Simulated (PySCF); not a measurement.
Species: C₂H₉ClSSi₃.
Cartesian coordinates in Å at the GFN2-xTB level; atoms count from 1:
```xyz
16
C2H9ClSSi3 angstrom
Si    -1.7705    1.1712    0.9951
C     -0.8146   -0.0078   -0.1536
C     -1.2539   -1.4716   -0.0588
S      0.3322   -2.3849    0.0563
Si     1.0421   -0.3438    0.1846
Si     2.5996    0.2087   -1.4249
Cl     3.1284    2.1289   -1.0743
H     -1.2253    2.5139    0.7970
H     -3.1927    1.1300    0.6490
H     -1.5898    0.7420    2.3825
H     -0.9469    0.3382   -1.1834
H     -1.8300   -1.6923    0.8386
H     -1.8090   -1.8282   -0.9246
H      1.3800   -0.0613    1.5892
H      3.8230   -0.5895   -1.3619
H      2.1199    0.1554   -2.8088
```

Computed at PBE0/pcSseg-1 (PySCF, non-relativistic), with Q(33S) = −0.0678 b, Q(35Cl) = −0.0817 b: S4, 33S (I = 3/2): χzz = 35.49 MHz, η = 0.888; Cl7, 35Cl (I = 3/2): χzz = -41.41 MHz, η = 0.027.

Task: Where would the pure quadrupole (NQR) lines of 33S at S4 fall for the rigid, isolated species?

Result: From ν = (|χ|/2)√(1 + η²/3): ν = 19.94 MHz (sulfur bonded to C and Si).

Task: Where would the pure quadrupole (NQR) lines of 35Cl at Cl7 fall for the rigid, isolated species?

Result: From ν = (|χ|/2)√(1 + η²/3): ν = 20.71 MHz (silicon-bound chlorine). For 37Cl the ratio of quadrupole moments, 0.7881, gives 16.32 MHz.

Task: Apply the simplest Townes–Dailey estimate (no s hybridisation, no π bonding), ionic character = 1 − χzz/χ0, where χ0 is the coupling for one missing p electron along the bond: −109.74 MHz for 35Cl.

Result: Cl7 on Si6: 1 − (-41.41)/(-109.74) = 0.62. In this model a purely covalent bond gives χ0 and a free halide ion gives zero; s hybridisation or π bonding, where present, is counted here as ionic character.

In a crystal, neighbours and librations shift these lines. GFN2-xTB bond lengths can be off by several hundredths of an ångström, more for odd bonds, and the gradients follow them. These gradients aren't converged with respect to the basis.

One conformer stands for the species.

The PBE0/pcSseg-1 NMR shielding run behind this (16 atoms in its input) took 65 s (wall time) on one thread of Arm Neoverse N1, with a peak memory of 0.91 GiB. The host was shared, so the time is rough.
